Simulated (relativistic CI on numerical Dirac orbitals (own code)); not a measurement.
**Forbidden transitions in Db LXIX**

These numbers are calculated, not measured: Dirac-Coulomb-Breit CI, separate exchange-only KLI orbitals for each configuration, QED by a radiative potential, unscaled Slater integrals (own radial code, finite nucleus).

Configuration list (outside the closed core [Ar] 3d10): 4s²4p⁶4d, 4s²4p⁶4f, 4s²4p⁵4d², 4s²4p⁵4d4f, 4s4p⁶4d², 4s4p⁶4d4f, 4s²4p⁶5s, 4s²4p⁶5p, 4s²4p⁶5d, 4s²4p⁵4d5s, 4s²4p⁶5f, 4p⁶4d²4f, 4s4p⁶4f5s, 4s²4p⁶5g, 4s²4p⁵4d5p, 4s²4p⁵4d5d, 4s4p⁶4d5s, 4p⁶4d³, 4p⁵4d⁴, 4p⁵4d³4f, 4p⁶4d4f², 4p⁶4f³, 4p⁵4d²4f², 4p⁵4d4f³, 4p⁶4f²5s, 4s4p⁶4f², 4s4p⁵4f³, 4s4p⁶4f5p, 4s4p⁵4f²5p, 4p⁶4f²5p. Double excitations out of closed p, d and f shells are left out; levels of such configurations are missing from the list, as are those of other unlisted configurations, and high levels can miss mixing partners. These lack a partner that the ground configuration has and come out too high: 4s²4p⁵4d5s, 4s²4p⁵4d5p, 4s²4p⁵4d5d, 4s²4p⁶5d, 4s²4p⁶5f.

| λ vac (nm) | Lower | Upper | Type | A (s⁻¹) | E lower (eV) | E upper (eV) |
| --- | --- | --- | --- | --- | --- | --- |
| 0.88524 | 4s²4p⁵4d² ⁴D°3/2 [3] | 4s²4p⁵4d5s ²F°7/2 [199] | E2 | 2.22e+09 | 271.78 | 1672.35 |
| 0.88628 | 4s²4p⁵4d² ⁴D°5/2 [8] | 4s²4p⁵4d5s ⁴F°9/2 [235] | E2 | 3.22e+09 | 385.36 | 1784.29 |
| 0.88932 | 4s²4p⁵4d² ⁴F°5/2 [5] | 4s²4p⁵4d5s ²F°7/2 [199] | E2 | 5.30e+09 | 278.20 | 1672.35 |
| 0.88932 | 4s²4p⁵4d² ⁴G°9/2 [9] | 4s²4p⁵4d5s ⁴F°9/2 [235] | E2 | 5.83e+09 | 390.15 | 1784.29 |
| 0.88938 | 4s²4p⁶4d ²D3/2 [1] | 4s²4p⁶5s ²S1/2 [152] | E2 | 1.99e+10 | 0.00 | 1394.05 |
| 0.89021 | 4s²4p⁵4d² ²G°7/2 [6] | 4s²4p⁵4d5s ²F°7/2 [199] | E2 | 9.45e+09 | 279.60 | 1672.35 |
| 0.89054 | 4s²4p⁵4d² ⁴F°7/2 [10] | 4s²4p⁵4d5s ⁴F°9/2 [235] | E2 | 5.92e+09 | 392.06 | 1784.29 |
| 0.89323 | 4s²4p⁵4d² ⁴P°5/2 [12] | 4s²4p⁵4d5s ⁴F°9/2 [235] | E2 | 2.23e+09 | 396.25 | 1784.29 |
| 0.89416 | 4s²4p⁵4d² ²H°11/2 [13] | 4s²4p⁵4d5s ⁴F°9/2 [235] | E2 | 4.69e+09 | 397.70 | 1784.29 |
| 0.89998 | 4s²4p⁵4d² ²P°3/2 [7] | 4s²4p⁵4d5s ²F°7/2 [199] | E2 | 3.12e+09 | 294.72 | 1672.35 |
| 0.96697 | 4s²4p⁵4d² ⁴G°9/2 [9] | 4s²4p⁵4d5s ²F°7/2 [199] | E2 | 4.22e+09 | 390.15 | 1672.35 |
| 0.97162 | 4s²4p⁵4d² ⁴G°11/2 [25] | 4s²4p⁵4d5s ⁴F°9/2 [235] | E2 | 1.16e+10 | 508.23 | 1784.29 |
| 0.97225 | 4s²4p⁶4d ²D5/2 [2] | 4s²4p⁶5s ²S1/2 [152] | E2 | 2.52e+10 | 118.82 | 1394.05 |
| 0.97269 | 4s²4p⁵4d² ²H°11/2 [13] | 4s²4p⁵4d5s ²F°7/2 [199] | E2 | 1.29e+10 | 397.70 | 1672.35 |
| 0.97349 | 4s²4p⁵4d² ²G°7/2 [14] | 4s²4p⁵4d5s ²F°7/2 [199] | E2 | 3.19e+09 | 398.74 | 1672.35 |
| 0.97784 | 4s²4p⁵4d² ⁴F°9/2 [27] | 4s²4p⁵4d5s ⁴F°9/2 [235] | E2 | 2.33e+09 | 516.35 | 1784.29 |
| 0.98168 | 4s²4p⁵4d² ²F°7/2 [28] | 4s²4p⁵4d5s ⁴F°9/2 [235] | E2 | 1.66e+09 | 521.31 | 1784.29 |
| 0.98297 | 4s²4p⁵4d² ²G°9/2 [19] | 4s²4p⁵4d5s ²F°7/2 [199] | E2 | 3.19e+09 | 411.03 | 1672.35 |
| 1.9575 | 4s²4p⁵4d² ²H°11/2 [13] | 4s²4p⁵4d² ²H°9/2 [115] | M1 | 1.24e+09 | 397.70 | 1031.08 |
| 1.9644 | 4s²4p⁵4d² ⁴G°9/2 [9] | 4s²4p⁵4d² ⁴G°7/2 [111] | M1 | 9.99e+08 | 390.15 | 1021.32 |

Terms are leading LS components. Brackets give the number of a level in order of energy, since labels repeat. The list gives strong lines, with weight on those to low levels, among the lowest 400 of 8280 levels, so that lines to higher ones, which can be the strongest, are missing. Levels whose partners in the same complex of configurations lie outside the list can be far off, and so can their lines. Rates are taken at the computed energies, electric ones in the length gauge.

At this charge energies of transitions that change n are usually good to better than 1 %, and those within a shell (Δn = 0) to a few per cent.

LS names give the leading component of a level, which can be under half, so a name can repeat, a term be missing and a line seem to break the LS rules.

The calculation behind this took 16 s (wall time) on one thread of Intel Xeon Platinum 8375C (Ice Lake). The host was shared with other jobs.
